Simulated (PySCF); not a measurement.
Isomers of C6H6BrN, mass 170.968 u with the commonest isotopes. Method: PBE0-D3(BJ)/def2-SVP geometry optimisation, gas phase in PySCF 2.14.0. One conformer each, none proved a minimum here; rigid rotors.

Question: Order these by rotational constant C, largest first.
A. `c1c(ccc(Br)c1)N`
B. `NC1=CC(Br)=CC=C1`
C. `NC1=CC=CC=C1Br`

Answer: C (735.4 MHz), B (623.0 MHz), A (572.6 MHz).

Question: Order these by rotational constant B, largest first.
A. `Nc1cccc(Br)c1`
B. `Nc1ccc(Br)cc1`
C. `Nc1c(Br)cccc1`

Answer: C (989.3 MHz), A (767.4 MHz), B (637.5 MHz).

Question: Order these by rotational constant A, smallest first.
A. `c1c(cccc1Br)N`
B. `Nc1ccccc1Br`
C. `Nc1ccc(Br)cc1`

Answer: B (2861 MHz), A (3305 MHz), C (5612 MHz).

```
       SMILES  point group  Ia (u·Å²)  Ib (u·Å²)  Ic (u·Å²)      κ  μa (D)  μb (D)  μc (D)
  Nc1ccccc1Br      near Cs     176.67     510.83     687.26  -0.76    0.80    1.58    0.71
Nc1cccc(Br)c1      near Cs     152.92     658.56     811.19  -0.89    2.90    0.99    0.83
Nc1ccc(Br)cc1           Cs      90.05     792.78     882.53  -0.97    3.61    0.00    0.84
```

Time and hardware: 3 timed runs behind this (PBE0-D3(BJ)/def2-SVP geometry optimisation; inputs of 14 atoms) took 55 to 75 s of wall time each, on one thread (processor not recorded).
